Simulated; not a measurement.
PBE-D3(BJ) against CCSD(T) for [Li(OH)]+, multiplicity 2. Each level is taken at its own relaxed geometries (where no basis is named, def2-TZVP; correlated levels with the program's default frozen cores; DFT functionals carry a dispersion term only where D3 is named; B3LYP without a tag has the VWN-RPA local term).

The structure compared is the lowest at CCSD(T) among those that both levels reach and that pass the checks made (modes over 15 cm⁻¹, clear bonding, no singlet with degenerate open orbitals and, where defined, T1 under 0.022 for singlets or 0.03 for open shells and <S²> within 0.1 of the pure value). Its geometry at PBE-D3(BJ):

```xyz
3

Li    -0.9728    -0.9142    -0.8143
O      0.1055     0.3573     0.1089
H      0.8673     0.5568     0.7054
```
Charge +1, spin multiplicity 2.

| quantity | B3LYP/6-31G* | HF | LDA/6-31G* | PBE-D3(BJ) | B3LYP (VWN5)-D3(BJ) | MP2 | CCSD(T) |
|---|---|---|---|---|---|---|---|
| mean O–H bond (Å) | 0.986 | 0.957 | 0.997 | 0.988 | 0.980 | 0.975 | … |
| mean O–Li bond (Å) | 1.918 | 1.887 | 1.897 | 1.906 | 1.887 | 1.903 | … |
| highest mode (cm⁻¹) | 3630 | 3973 | 3533 | 3573 | 3660 | 3744 | … |
| harmonic zero-point energy (kcal/mol) | 6.37 | 6.62 | 6.26 | 6.14 | 6.24 | 6.34 | … |

Task: Estimate the withheld CCSD(T) values from the levels shown.

Result: 
- mean O–H bond (Å), CCSD(T): 0.978
- mean O–Li bond (Å), CCSD(T): 1.904
- highest mode (cm⁻¹), CCSD(T): 3699
- harmonic zero-point energy (kcal/mol), CCSD(T): 6.30

PBE-D3(BJ) − CCSD(T): mean O–H bond (Å) +0.010; mean O–Li bond (Å) +0.002; highest mode (cm⁻¹) -126; harmonic zero-point energy (kcal/mol) -0.16.

The ab initio and DFT runs are unrestricted. Only some starts were tried; other isomers or loose complexes may lie lower. Modes are matched by rank, not by symmetry. 

CCSD(T) is a level with limits of its own, so these are differences from it and not errors. Differences are taken before rounding.
Like structures have the same bonds, angles within 12° and torsions within 30°; open shells and d-metal species must also agree within 0.045 Å and 12 % in the top mode, and such a diatomic may not be both longer by over 0.015 Å and stiffer by over 3 % at one level, to screen out the grossest mismatches of electronic state.
MP2, CCSD(T): Frozen core orbitals: 1, fewer than the noble-gas cores hold.
Bonds are judged by distance (1.2 times the sum of covalent radii, 1.32 for bridging hydrogen, 1.5 where pieces are held stiffly; atoms across a flat four-ring of two O, N, S or halogen bridges, and doubly bridged s-block atoms, are not joined).
